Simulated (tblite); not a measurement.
C3H8O2Si2.
Numbering: `[O:1]=[CH:2]/[CH:3]=[CH:4]/[O:5][SiH2:6][SiH3:7]` (hydrogens: H8 on C2; H9 on C3; H10 on C4; H11, H12 on Si6; H13, H14, H15 on Si7)

Structure used (GFN2-xTB), in Å, numbered top down from 1:
```
atom  x, y, z in Å
O1     3.765   -1.272    1.100
C2     3.395   -0.310    0.470
C3     2.019    0.006    0.134
C4     1.020   -0.799    0.521
O5    -0.267   -0.637    0.287
Si6   -1.123    0.538   -0.504
Si7   -3.261   -0.282   -0.289
H8     4.127    0.430    0.091
H9     1.821    0.903   -0.433
H10    1.248   -1.695    1.091
H11   -0.582    0.654   -1.866
H12   -0.813    1.824    0.136
H13   -4.191    0.827   -0.058
H14   -3.444   -1.236    0.809
H15   -3.717   -0.953   -1.511
```

Computed values, GFN2-xTB/tblite, gas phase, harmonic and unscaled. Errors from tens to a few hundred cm⁻¹ against measured bands are possible. Modes of hydrogen on silicon can be 10 to 20 % off. One conformer, not necessarily the lowest. The optimisation stopped once no atom felt more than 0.01 eV/Å.

Lowest wavenumbers of the output (negative numbers stand for imaginary wavenumbers):
```
mode    cm-1
  1     -34.9
  2      39.3
  3      67.5
  4      74.0
  5     146.4
  6     189.2
  7     218.9
  8     266.6
  9     388.4
 10     449.6
 11     477.8
 12     494.3
 13     498.8
 14     616.9
 15     674.1
```

Task: Is this structure a minimum?

Result: Not by this Hessian. 1 mode is imaginary beyond 20i (35i cm⁻¹), so at this level the point lies at or near a first-order saddle. The curvature is small, so loose convergence or finite differences may be the whole cause.

Task: Which atoms move in the imaginary mode?

Result: 35i: H15 (Si–H hydrogen) 32 %, H13 (Si–H hydrogen) 32 %, H14 (Si–H hydrogen) 28 %. These are shares of the mass-weighted motion.

Task: What is the remedy?

Result: Step along that mode in both directions, optimise again with tighter thresholds and repeat the frequencies. The zero-point energy of this point (59.4 kcal/mol) counts the 38 real modes alone, and thermal corrections from it aren't those of a minimum.

The run took 0.43 s of wall time on one thread, Arm Neoverse V2 (aarch64), shared host. The figure is for the frequency step alone.
